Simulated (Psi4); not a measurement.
Psi4 was given this input:
```
memory 2 GB

molecule {
0 1
C     0.00305246    0.00262455    0.66926011
C    -0.00305246   -0.00262455   -0.66926011
Cl    0.00298418    1.45814059    1.57060993
Cl    0.01139454   -1.44577756    1.58195950
Cl   -0.00298418   -1.45814059   -1.57060993
Cl   -0.01139454    1.44577756   -1.58195950
}

set {
  basis 6-311++g**
}

energy('b3lyp')
print_variables()
```

**Question.** What does this run give for the number of basis functions, dipole moment, total energy, nuclear repulsion energy?

**Answer.** 
```yaml
number_of_basis_functions: 164
dipole_moment: 0.00 D
total_energy: -1917.0845 Eh
nuclear_repulsion_energy: 494.7880 Eh
```

**Question.** Roughly what does it cost on one core?

**Answer.** about 15 core-seconds (a rough figure).
